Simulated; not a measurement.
Neutral dubnium, configuration [Rn] 5f14 6d3 7s2 (the NIST ground configuration). Calculated with a radial shooting solver on a logarithmic mesh with Libxc functionals: scalar-relativistic Kohn-Sham, r2SCAN, spin-polarised, spherical densities, finite nucleus; open shells are filled with parallel spins first (spin-orbit coupling, left out, can overturn this in heavy ions); meta-GGA in the generalised Kohn-Sham scheme; Fermi nuclear charge, rms radius 5.96 fm (estimated from 0.836 A^(1/3) + 0.57 fm); hard spherical wall at 7 bohr.

Local quantities along the radius. ELF = 1/(1 + alpha^2) is the electron localisation function; alpha = (tau - tau_W)/tau_unif compares the Pauli kinetic energy density with that of the uniform gas (summed over spins). tau is taken from the large components.

```
   r/bohr * ELF (the largest magnitude, 1, reaches the edge; | marks zero)
0.0006477 |                                                      *
0.0008778 |                                                      *
  0.00119 |                                                      *
 0.001612 |                                                      *
 0.002185 |                                                      *
 0.002961 |                                                      *
 0.004014 |                                                      *
 0.005483 |                                                    *
 0.007431 |                                                *
  0.01007 |                                  *
  0.01365 |                   *
   0.0185 |                    *
  0.02507 |                                  *
  0.03398 |                                        *
  0.04605 |                              *
  0.06241 |                  *
  0.08458 |                               *
   0.1146 |                                    *
   0.1553 |                  *
   0.2105 |                              *
   0.2853 |                                     *
   0.3867 |                *
   0.5241 |                             *
    0.716 |                                *
   0.9704 |                        *
    1.315 |                           *
    1.782 |                     *
    2.416 |                 *
    3.274 |                        *
    4.437 |                  *
    6.013 | *
```

On this mesh the ELF has minima near r = 0.016, 0.062, 0.16, 0.39, 2.4 bohr, which separate the shells, and maxima near 0.034 (0.75), 0.098 (0.69), 0.25 (0.70), 0.61 (0.65), 1.3 (0.50), 3.3 (0.46).

The calculation behind this took 0.45 s of wall time on one thread (processor not recorded).
